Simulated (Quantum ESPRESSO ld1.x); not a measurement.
Values are calculated unless marked as measured or tabulated.
Species: Po X. Configuration: [Xe] 4f14 5d7 (the NIST ground configuration). Code: ld1.x of Quantum ESPRESSO 7.5. Model: Dirac Kohn-Sham, BLYP, spin-unpolarised, spherical densities, point nucleus; open shells are shared between the two j in proportion to 2j + 1.

X-ray form factor f0, the Fourier transform of the density (f0(0) = 75):

sin(theta)/lambda (1/angstrom)  f0 (electrons)
0.05                                    74.583
0.1                                     73.364
0.15                                    71.438
0.2                                     68.943
0.25                                    66.045
0.3                                     62.910
0.4                                     56.502
0.5                                     50.563
0.6                                     45.434
0.8                                     37.411
1                                       31.313
1.25                                    25.308
1.5                                     20.850
2                                       15.728

Timing: the calculation behind this needed 1.6 s of wall time on one thread (processor not recorded).
